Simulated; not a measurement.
Consider the redistribution: `OBB[SiH3]` + `CO[SiH2]F` → `COBO` + `F[SiH2]B[SiH3]`.

Calculated with an electronic-structure code (gas phase, PBE0-D4/def2-TZVP geometries, no zero-point term in ΔE). CBS: MP2 limit from def2 TZ/QZ plus the TZ coupled-cluster correction, frozen cores. Functionals use def2-TZVPP. B3LYP here is the variant with VWN-RPA as its local correlation; programs differ in this. HSE06 is defined as in plane-wave codes. One conformer a species, not always the lowest.

| level | ΔE (kJ/mol) | difference from CCSD(T)/CBS |
| --- | --- | --- |
| LDA (SPW92) | -39.8 | -14.4 |
| PBE-D4 | -34.4 | -9.0 |
| revPBE-D4 | -32.2 | -6.8 |
| BLYP-D4 | -28.1 | -2.7 |
| r2SCAN-D4 | -28.8 | -3.4 |
| PBE0-D4 | -32.2 | -6.8 |
| B3LYP-D4 | -27.0 | -1.6 |
| r2SCANh-D4 | -28.6 | -3.2 |
| r2SCAN0-D4 | -28.3 | -2.9 |
| HSE06-D4 | -32.3 | -6.9 |
| BHLYP-D4 | -25.2 | 0.2 |
| CAM-B3LYP-D4 | -26.3 | -0.9 |
| ωB97X-V | -26.2 | -0.8 |
| ωB97M-V | -25.9 | -0.5 |
| B2PLYP | -25.0 | 0.4 |
| PBE-QIDH | -28.0 | -2.6 |
| PBE | -34.3 | -8.9 |
| BLYP | -28.0 | -2.6 |
| r2SCAN | -28.8 | -3.4 |
| PBE0 | -32.0 | -6.6 |
| B3LYP | -26.7 | -1.3 |
| r2SCANh | -28.5 | -3.1 |
| r2SCAN0 | -28.2 | -2.8 |
| HSE06 | -32.1 | -6.7 |
| BHLYP | -24.4 | 1.0 |
| CAM-B3LYP | -26.0 | -0.6 |
| LC-ωPBE | -28.3 | -2.9 |
| RPA@PBE/def2-TZVPP | -25.8 | -0.4 |
| HF/def2-SVP | -44.8 | -19.4 |
| MP2/def2-SVP | -47.8 | -22.4 |
| CCSD/def2-SVP | -49.6 | -24.2 |
| CCSD(T)/def2-SVP | -51.0 | -25.6 |
| HF/def2-TZVPP | -21.5 | 3.9 |
| MP2/def2-TZVPP | -23.2 | 2.2 |
| CCSD/def2-TZVPP | -25.7 | -0.3 |
| CCSD(T)/def2-TZVPP | -27.0 | -1.6 |
| MP2/def2-QZVPP | -21.7 | 3.7 |
| SCS-MP2/def2-QZVPP | -20.8 | 4.6 |
| HF/CBS(def2) | -19.8 | 5.6 |
| MP2/CBS(def2) | -21.6 | 3.8 |
| CCSD(T)/CBS | -25.4 | 0 |

Largest T1 diagnostic among the species: 0.014.

Leaving LDA and LC-ωPBE aside and taking each functional with its dispersion term where it has one, the values spread over 9.5 kJ/mol, from PBE-D4 to B2PLYP. LDA lies −5.5 kJ/mol from PBE without D4. At CCSD(T), def2-SVP lies −25.6 kJ/mol from the extrapolated value and def2-TZVPP −1.6 kJ/mol. From BLYP to BHLYP (50 % exact exchange), in def2-TZVPP and without D4, ΔE moves by +3.6 kJ/mol.

CCSD(T)/CBS has its own doubt, a few kJ/mol and more with outer-core shells, so smaller differences from it don't rank the levels.

Wall times of runs on species here (9 to 10 atoms): HSE06-D4/def2-TZVPP single point, 2.2 s; PBE0-D4/def2-TZVPP single point (4 runs), 1.9 to 4.1 s each; CAM-B3LYP-D4/def2-TZVPP single point (4 runs), 2.2 to 4.9 s each; r2SCANh-D4/def2-TZVPP single point (4 runs), 3.2 to 6.5 s each; wB97M-V/def2-TZVPP single point (4 runs), 6.5 to 17 s each; PBE0-D4/def2-TZVP vibrational analysis (4 runs), 74 s to 2.7 min each. They ran on 2 threads of Arm Neoverse V1 or Arm Neoverse V2 (where recorded). Some hosts were shared with other jobs. The program was a development build.
